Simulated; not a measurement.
Reactions of C6H12O (`CCCC(=O)CC`).

Program: an electronic-structure code. Geometries: PBE0-D4/def2-TZVP. ΔE: electronic, gas phase. CBS: MP2 limit from def2 TZ/QZ plus the TZ coupled-cluster correction, frozen cores. This one scheme is used for every species. Functionals use def2-TZVPP. B3LYP here is the variant with VWN-RPA as its local correlation; programs differ in this. Elements past krypton have def2 core potentials. For Se, Zr outer-core shells are correlated without core-valence functions, which leaves a few kJ/mol of doubt a bond. Scalar relativity is left out up to krypton. Each species was taken in one conformer, which may not be the lowest. Close contacts that the SMILES don't draw, and that count in the energies: H···Zr 2.72 Å in `C[Se][Zr]([F])([F])[Cl]`.

```csv
reaction,ωB97X-V (kcal/mol),ωB97M-V (kcal/mol),PBE0-D4 (kcal/mol),B3LYP-D4 (kcal/mol),CCSD(T)/CBS(def2) (kcal/mol)
`CCCC(=O)CC` + H₂ → `CCC(=O)CC` + CH₄,-17.8,-17.9,-18.1,-18.5,-17.4
`CCCC(=O)CC` + H₂ → `CCCC=O` + `CC`,-8.0,-8.0,-8.2,-8.8,-7.7
`CCCC(=O)CC` + `CCO` → `CCOCC` + `CCCC=O`,12.7,13.3,13.5,12.1,13.8
`CCCC(=O)CC` + `[F][Zr]([F])([Cl])[SeH]` → `C[Se][Zr]([F])([F])[Cl]` + `CCCC(C)=O`,2.4,2.1,1.9,1.3,1.4
```

Largest T1 diagnostic: 0.016, for `[F][Zr]([F])([Cl])[SeH]`.

Wall-clock times of runs on species here: PBE0-D4/def2-TZVP vibrational analysis (8 runs), 0.15 s to 2.2 min each. They ran on 2 to 4 threads of various AMD EPYC, Arm Neoverse and Intel Xeon processors (where recorded), plus one NVIDIA H100 GPU for 2 of the runs. Some shared hosts and GPUs; development build.
